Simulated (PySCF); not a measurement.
Isomers of C2H10FNSi2, mass 123.034 u with the commonest isotopes. The calculation used CAM-B3LYP/def2-SVPD in PySCF (dipole) on a GFN2-xTB geometry, gas phase. One conformer each, none proved a minimum here; rigid rotors.

Question: Order these by radius of gyration √(Σ m r²/M), smallest first.
A. `[CH3:1][NH:2][Si@H:3]([CH3:4])[SiH2:5][F:6]` with C1–N2–Si3–C4 177°, N2–Si3–Si5–F6 179°
B. `[CH3:1][Si@@:2]([NH2:3])([SiH3:4])[CH2:5][F:6]` with C1–Si2–N3–H -74° and 68°, C1–Si2–C5–F6 64°
C. `[CH3:1][C@H:2]([F:3])[SiH2:4][SiH2:5][NH2:6]` with C1–C2–Si4–Si5 67°, C2–Si4–Si5–N6 -177°, Si4–Si5–N6–H -51° and 171°
D. `[CH3:1][NH:2][C@H:3]([SiH3:4])[SiH2:5][F:6]` with C1–N2–C3–Si4 -164°, N2–C3–Si5–F6 -74°

Answer: B (1.989 Å), D (2.011 Å), A (2.040 Å), C (2.082 Å).

Question: Order these by rotational constant C, smallest first.
A. `[CH3:1][NH:2][C@H:3]([SiH3:4])[SiH2:5][F:6]` with C1–N2–C3–Si4 -164°, N2–C3–Si5–F6 -74°
B. `[CH3:1][NH:2][Si@H:3]([CH3:4])[SiH2:5][F:6]` with C1–N2–Si3–C4 177°, N2–Si3–Si5–F6 179°
C. `[CH3:1][Si@@:2]([NH2:3])([SiH3:4])[CH2:5][F:6]` with C1–Si2–N3–H -74° and 68°, C1–Si2–C5–F6 64°

Answer: B (1029 MHz), A (1054 MHz), C (1240 MHz).

Question: Order these by out-of-plane moment Σ m c² = (Ia + Ib − Ic)/2, smallest first.
A. `[CH3:1][NH:2][C@H:3]([SiH3:4])[SiH2:5][F:6]` with C1–N2–C3–Si4 -164°, N2–C3–Si5–F6 -74°
B. `[CH3:1][NH:2][Si@H:3]([CH3:4])[SiH2:5][F:6]` with C1–N2–Si3–C4 177°, N2–Si3–Si5–F6 179°
C. `[CH3:1][Si@@:2]([NH2:3])([SiH3:4])[CH2:5][F:6]` with C1–Si2–N3–H -74° and 68°, C1–Si2–C5–F6 64°
D. `[CH3:1][Si@H:2]([CH2:3][F:4])[SiH2:5][NH2:6]` with C1–Si2–C3–F4 -72°, C1–Si2–Si5–N6 -68°, Si2–Si5–N6–H -49° and 173°
E. `[CH3:1][C@H:2]([F:3])[SiH2:4][SiH2:5][NH2:6]` with C1–C2–Si4–Si5 67°, C2–Si4–Si5–N6 -177°, Si4–Si5–N6–H -51° and 171°

Answer: A (18.25 u·Å²), B (21.07 u·Å²), D (37.80 u·Å²), E (55.20 u·Å²), C (79.00 u·Å²).

```
                SMILES  point group  Ia (u·Å²)  Ib (u·Å²)  Ic (u·Å²)      κ  μa (D)  μb (D)  μc (D)
CN[C@H]([SiH3])[SiH2]F           C1     189.22     326.70     479.43  -0.39    0.73    0.02    0.63
    CN[Si@H](C)[SiH2]F           C1     175.84     357.25     490.94  -0.58    2.92    0.06    0.38
    C[Si@H](CF)[SiH2]N           C1     167.99     386.41     478.81  -0.74    1.29    1.09    1.58
  C[Si@@](N)([SiH3])CF           C1     175.63     390.08     407.72  -0.93    0.87    0.76    0.19
C[C@H](F)[SiH2][SiH2]N           C1     126.72     461.55     477.87  -0.97    1.08    0.85    0.68
```

Run times: 5 timed runs behind this (TDDFT CAM-B3LYP/def2-SVPD; inputs of 16 atoms) took 40 to 81 s of wall time each (median 67 s), on one thread of Arm Neoverse N1 or Arm Neoverse V1. The hosts were shared with other jobs.
